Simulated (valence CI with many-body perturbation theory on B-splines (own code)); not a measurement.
**Forbidden lines of Lv65+**

Calculated by valence CI with perturbative core correlation (CI+MBPT): five valence electrons over a frozen Dirac-Fock core [Kr] 4d10, a basis of 7 s, 7 p, 7 d, 7 f, 4 g, 2 h functions for each j, with the one-electron correlation potential Σ1 (screened to all orders), the two-electron term Σ2, the three-electron term Σ3, Breit, model QED; selected single and double excitations, second order for the rest, scaled by the run's own slope (own B-spline code, finite nucleus).

The last digits are not significant, and no measured levels were compared; by estimate large intervals hold to a few tenths of a per cent, small ones and those within an open d or f shell to about a per cent. Among the levels kept, up to 970 cm⁻¹ of a level comes from second order outside the variational space, and about a tenth of that is noise between levels of different J, which matters for small intervals. Only levels of the ground parity were solved; by the run's estimate the other parity begins above the list, which can be wrong where configurations are misplaced. The start configuration was taken from a lighter ion of the sequence.

Lines 1 to 50 of 120 in falling wavelength, among levels below 259.29 eV, chosen from the decays that carry over 1 % of a level's rate. Wavelengths and rates use the calculated energies. Electric multipoles are in the length gauge, E1 and E2 with the static RPA response of the core. S is in atomic units (e²a₀⁴ for E2 and M2, e²a₀⁶ for E3), for M1 in squared Bohr magnetons. Weak lines are less certain than strong ones. Lines between different terms over intervals too small for the method are left out, as are lines whose strength nearly cancels.

Levels are named by their leading jj configuration (3d3/2^4 stands for four electrons in 3d with j = 3/2), which in mixed levels can hold well under half, so a name can repeat and another be missing. Letters in brackets count levels of one name in rising energy.

```csv
λ vac (nm),Upper,Lower,Type,A (s⁻¹),S (a.u.)
766.1,(4f5/2^4 4f7/2) J=11/2 [a],(4f5/2^4 4f7/2) J=9/2 [a],M1,2.55e+01,5.09e+00
425.4,(4f5/2^4 4f7/2) J=1/2,(4f5/2^4 4f7/2) J=3/2 [a],M1,4.79e+02,2.73e+00
364.2,(4f5/2^4 4f7/2) J=9/2 [b],(4f5/2^4 4f7/2) J=7/2 [b],M1,2.61e+02,4.67e+00
287.0,(4f5/2^4 4f7/2) J=11/2 [b],(4f5/2^4 4f7/2) J=9/2 [b],M1,3.24e+02,3.40e+00
280.9,(4f5/2^3 4f7/2^2) J=21/2,(4f5/2^3 4f7/2^2) J=17/2 [a],E2,4.26e-08,1.46e-07
264.1,(4f5/2^4 4f7/2) J=13/2,(4f5/2^4 4f7/2) J=15/2,M1,3.94e+02,3.76e+00
259.2,(4f5/2^3 4f7/2^2) J=19/2,(4f5/2^3 4f7/2^2) J=17/2 [a],M1,6.51e+02,8.40e+00
218.3,(4f5/2^3 4f7/2^2) J=17/2 [b],(4f5/2^3 4f7/2^2) J=17/2 [a],M1,2.35e+01,1.63e-01
162.5,(4f5/2^4 4f7/2) J=9/2 [b],(4f5/2^4 4f7/2) J=11/2 [a],M1,7.54e+02,1.20e+00
151.3,(4f5/2^4 4f7/2) J=9/2 [a],(4f5/2^4 4f7/2) J=7/2 [a],M1,4.28e+03,5.49e+00
134.0,(4f5/2^4 4f7/2) J=9/2 [b],(4f5/2^4 4f7/2) J=9/2 [a],M1,8.99e+02,8.03e-01
112.0,(4f5/2^4 4f7/2) J=11/2 [b],(4f5/2^4 4f7/2) J=13/2,M1,2.39e+03,1.49e+00
103.7,(4f5/2^4 4f7/2) J=11/2 [b],(4f5/2^4 4f7/2) J=11/2 [a],M1,1.09e+03,5.44e-01
101.6,(4f5/2^4 4f7/2) J=7/2 [b],(4f5/2^4 4f7/2) J=5/2 [a],M1,1.05e+04,3.27e+00
91.36,(4f5/2^4 4f7/2) J=11/2 [b],(4f5/2^4 4f7/2) J=9/2 [a],M1,2.92e+02,9.90e-02
88.31,(4f5/2^4 4f7/2) J=7/2 [b],(4f5/2^4 4f7/2) J=7/2 [a],M1,6.08e+03,1.24e+00
74.52,(4f5/2^4 4f7/2) J=3/2 [b],(4f5/2^4 4f7/2) J=1/2,M1,4.60e+02,2.82e-02
74.39,(4f5/2^4 4f7/2) J=5/2 [b],(4f5/2^4 4f7/2) J=3/2 [a],M1,5.29e+03,4.85e-01
71.08,(4f5/2^4 4f7/2) J=9/2 [b],(4f5/2^4 4f7/2) J=7/2 [a],M1,3.70e+03,4.93e-01
69.60,(4f5/2^4 4f7/2) J=5/2 [b],(4f5/2^4 4f7/2) J=5/2 [a],M1,5.48e+03,4.11e-01
68.73,(4f5/2^4 4f7/2) J=7/2 [c],(4f5/2^4 4f7/2) J=5/2 [b],M1,5.00e+03,4.81e-01
63.41,(4f5/2^4 4f7/2) J=3/2 [b],(4f5/2^4 4f7/2) J=3/2 [a],M1,1.06e+03,4.03e-02
63.08,(4f5/2^4 4f7/2) J=5/2 [b],(4f5/2^4 4f7/2) J=7/2 [a],M1,4.53e+03,2.53e-01
61.22,(4f5/2^4 4f7/2) J=7/2 [c],(4f5/2^4 4f7/2) J=9/2 [b],M1,2.47e+03,1.68e-01
59.89,(4f5/2^4 4f7/2) J=3/2 [b],(4f5/2^4 4f7/2) J=5/2 [a],M1,1.15e+03,3.66e-02
52.41,(4f5/2^4 4f7/2) J=7/2 [c],(4f5/2^4 4f7/2) J=7/2 [b],M1,1.12e+03,4.77e-02
42.03,(4f5/2^4 4f7/2) J=7/2 [c],(4f5/2^4 4f7/2) J=9/2 [a],M1,4.77e+03,1.05e-01
36.30,(4f5/2^3 4f7/2^2) J=13/2 [a],(4f5/2^4 4f7/2) J=11/2 [b],M1,2.71e+04,6.72e-01
34.58,(4f5/2^4 4f7/2) J=7/2 [c],(4f5/2^4 4f7/2) J=5/2 [a],M1,2.11e+03,2.59e-02
34.21,(4f5/2^3 4f7/2^2) J=7/2 [a],(4f5/2^4 4f7/2) J=9/2 [b],M1,3.99e+04,4.74e-01
33.06,(4f5/2^3 4f7/2^2) J=11/2 [a],(4f5/2^4 4f7/2) J=9/2 [b],M1,6.99e+04,1.12e+00
32.89,(4f5/2^4 4f7/2) J=7/2 [c],(4f5/2^4 4f7/2) J=7/2 [a],M1,1.57e+03,1.65e-02
32.69,(4f5/2^3 4f7/2^2) J=9/2 [b],(4f5/2^4 4f7/2) J=11/2 [b],M1,5.91e+04,7.66e-01
32.69,(4f5/2^3 4f7/2^2) J=5/2 [b],(4f5/2^4 4f7/2) J=5/2 [b],M1,1.05e+05,8.18e-01
32.25,(4f5/2^3 4f7/2^2) J=3/2 [b],(4f5/2^4 4f7/2) J=3/2 [b],M1,1.57e+05,7.79e-01
31.27,(4f5/2^3 4f7/2^2) J=7/2 [a],(4f5/2^4 4f7/2) J=7/2 [b],M1,2.06e+05,1.87e+00
30.00,(4f5/2^3 4f7/2^2) J=3/2 [b],(4f5/2^4 4f7/2) J=5/2 [b],M1,1.73e+05,6.94e-01
29.53,(4f5/2^3 4f7/2^2) J=7/2 [b],(4f5/2^4 4f7/2) J=9/2 [b],M1,2.63e+04,2.01e-01
29.34,(4f5/2^3 4f7/2^2) J=9/2 [b],(4f5/2^4 4f7/2) J=9/2 [b],M1,4.11e+05,3.85e+00
29.13,(4f5/2^3 4f7/2^2) J=9/2 [a],(4f5/2^4 4f7/2) J=9/2 [a],M1,2.29e+05,2.10e+00
28.99,(4f5/2^3 4f7/2^2) J=9/2 [d],(4f5/2^4 4f7/2) J=11/2 [b],M1,1.05e+05,9.50e-01
28.85,(4f5/2^3 4f7/2^2) J=11/2 [c],(4f5/2^4 4f7/2) J=11/2 [b],M1,8.14e+05,8.70e+00
28.83,(4f5/2^3 4f7/2^2) J=15/2 [a],(4f5/2^4 4f7/2) J=13/2,M1,1.86e+05,2.64e+00
28.47,(4f5/2^3 4f7/2^2) J=5/2 [b],(4f5/2^4 4f7/2) J=7/2 [b],M1,2.11e+05,1.08e+00
28.08,(4f5/2^3 4f7/2^2) J=9/2 [c],(4f5/2^4 4f7/2) J=9/2 [b],M1,3.78e+04,3.10e-01
28.02,(4f5/2^3 4f7/2^2) J=11/2 [a],(4f5/2^4 4f7/2) J=13/2,M1,2.64e+04,2.58e-01
27.87,(4f5/2^3 4f7/2^2) J=11/2 [b],(4f5/2^4 4f7/2) J=9/2 [b],M1,2.42e+04,2.33e-01
27.47,(4f5/2^3 4f7/2^2) J=11/2 [a],(4f5/2^4 4f7/2) J=11/2 [a],M1,6.07e+05,5.60e+00
27.42,(4f5/2^3 4f7/2^2) J=13/2 [a],(4f5/2^4 4f7/2) J=13/2,M1,9.42e+05,1.01e+01
27.32,(4f5/2^3 4f7/2^2) J=7/2 [b],(4f5/2^4 4f7/2) J=7/2 [b],M1,1.94e+05,1.17e+00
```

Run time: the run behind this took 4.2 min (wall time) on one thread of Intel Xeon at 2.3 GHz. The host was shared with other jobs.
